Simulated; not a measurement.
Q: Lr46+, configuration [Kr] 4d10 4f11. Method: Dirac Kohn-Sham, LB94 model potential, spin-unpolarised, spherical densities, finite nucleus; open shells fill j = l - 1/2 first; Fermi nuclear charge, rms radius 5.95 fm (estimated from 0.836 A^(1/3) + 0.57 fm); computed with a radial shooting solver on a logarithmic mesh with Libxc functionals. Some entries of the table are withheld. Estimate them.

orbital,occ.,eigenvalue (Ry),<r> (bohr),<1/r> (bohr^-1)
1s1/2,2,-11439.52,0.01142,152.7
2s1/2,2,-2349.274,0.04694,39.80
2p1/2,2,-2285.241,0.03721,40.02
2p3/2,4,-1779.102,0.04907,26.07
3s1/2,2,-714.6590,0.1228,14.28
3p1/2,2,-684.1168,0.1143,14.25
3p3/2,4,-563.3706,0.1352,10.54
3d3/2,4,-515.0620,0.1157,10.44
3d5/2,6,-492.3375,0.1216,9.796
4s1/2,2,-285.9833,(1),6.251
4p1/2,2,-271.5715,0.2558,6.175
4p3/2,4,-236.5885,0.2923,4.900
4d3/2,4,-213.7916,(2),4.760
4d5/2,6,-207.4725,(3),4.532
4f5/2,6,-178.2365,0.2680,4.346
4f7/2,5,-176.3343,0.2724,4.262

A: 
(1) 4s1/2 <r> (bohr): 0.2603
(2) 4d3/2 <r> (bohr): 0.2825
(3) 4d5/2 <r> (bohr): 0.2923

The calculation behind this took 0.15 s of wall time on one thread (processor not recorded).
